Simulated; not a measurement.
Input:
A basis named .json is the Basis Set Exchange file of that set.

Input:
```yaml
crystal:
  periodic: [false, false, false]
  atoms:
    - {symbol: Re, position_ang: [-0.00000000, -0.00000000, -0.40844463]}
    - {symbol: Cl, position_ang: [0.00000000, 0.00000000, 1.80196162]}
basis:
  gaussian:
    orbitals: def2-TZVPPD.json
    fitting: {mean_field: def2-universal-jkfit, correlation: def2-TZVPPD-RIFIT.json}
total_charge: -1
magnetization: {spin_polarized: true, initial_magnetization: 5}
correlation: {method: mp2, electrons: outside_noble_gas}
```

What final total energy does it print?

-537.46002 Eh (RI-MP2/def2-TZVPPD). The basis has 110 functions.

This state (charge -1, sextet) is run at the relaxed geometry of the species with charge 0 and multiplicity 5.

The determinant is spin-contaminated: <S^2> is 8.86 against 8.75 for a pure state.
